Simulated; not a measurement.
Values are calculated unless marked as measured or tabulated.
Species: Hs V. Configuration: [Xe] 4f14 5d10 5f14 6p6 6d4 7d2 (not the ground configuration).

Level of theory: scalar-relativistic Kohn-Sham, PBE, spin-polarised, spherical densities, finite nucleus; open shells are filled with parallel spins first (spin-orbit coupling, left out, can overturn this in heavy ions); Fermi nuclear charge, rms radius 5.97 fm (estimated from 0.836 A^(1/3) + 0.57 fm) (a radial shooting solver on a logarithmic mesh with Libxc functionals).

Energy parts (eV):
total: -1156804.95
kinetic: 1485620.68
electron-nucleus: -3035614.63
Hartree: 410435.97
exchange-correlation: -17246.96

Orbitals (lengths in bohr, moments of r in powers of bohr; <r^-3> diverges for s and p1/2; r(max) is where P^2 peaks):
orbital	occ.	eigenvalue (eV)	r(max)	<r>	<1/r>	<r^-3>
1s up	1	-174193.6	0.005804	0.01051	170.6	-
1s down	1	-174193.6	0.005804	0.01051	170.6	-
2s up	1	-34884.60	0.03682	0.04408	40.31	-
2s down	1	-34884.41	0.03682	0.04408	40.31	-
2p up	3	-26895.63	0.03347	0.04359	29.84	97440
2p down	3	-26895.45	0.03347	0.04359	29.84	97440
3s up	1	-9296.691	0.1060	0.1147	14.50	-
3s down	1	-9296.621	0.1060	0.1147	14.50	-
3p up	3	-7152.568	0.1133	0.1231	11.65	25240
3p down	3	-7152.495	0.1133	0.1231	11.65	25240
3d up	5	-5746.052	0.09359	0.1133	10.56	2337
3d down	5	-5745.918	0.09360	0.1133	10.56	2337
4s up	1	-2642.309	0.2348	0.2449	6.352	-
4s down	1	-2642.152	0.2348	0.2449	6.352	-
4p up	3	-1947.258	0.2597	0.2719	5.269	7202
4p down	3	-1947.117	0.2598	0.2719	5.269	7201
4d up	5	-1411.421	0.2623	0.2808	4.727	625.7
4d down	5	-1411.252	0.2623	0.2808	4.727	625.7
4f up	7	-898.6531	0.2220	0.2679	4.376	146.4
4f down	7	-898.4905	0.2220	0.2679	4.377	146.4
5s up	1	-704.5705	0.4707	0.4874	2.990	-
5s down	1	-704.1853	0.4706	0.4874	2.990	-
5p up	3	-476.0113	0.5346	0.5597	2.479	1992
5p down	3	-475.6802	0.5347	0.5597	2.478	1991
5d up	5	-284.5052	0.5899	0.6353	2.109	150.6
5d down	5	-284.1735	0.5900	0.6348	2.109	150.7
5f up	7	-108.1804	0.6667	0.7860	1.652	24.05
5f down	7	-107.4399	0.6662	0.7802	1.661	24.32
6p up	3	-108.0868	1.141	1.237	1.056	391.4
6p down	3	-105.2264	1.133	1.227	1.068	404.0
6d up	4	-58.8444	1.438	1.610	0.7917	21.40
6d down	0	-55.2711	1.429	1.613	0.7928	21.63
7d up	2	-24.3025	3.418	3.560	0.3554	4.610

The highest occupied level is 7d up at -24.302 eV. The configuration is held as typed, so some empty levels lie below it. The density falls to 0.001 e/bohr^3 at r = 4.89 bohr.

Run on one thread of a shared host, so times are rough (Arm Neoverse N1): 0.47 s of CPU time, 0.47 s wall, 15 iterations on 2266 mesh points.
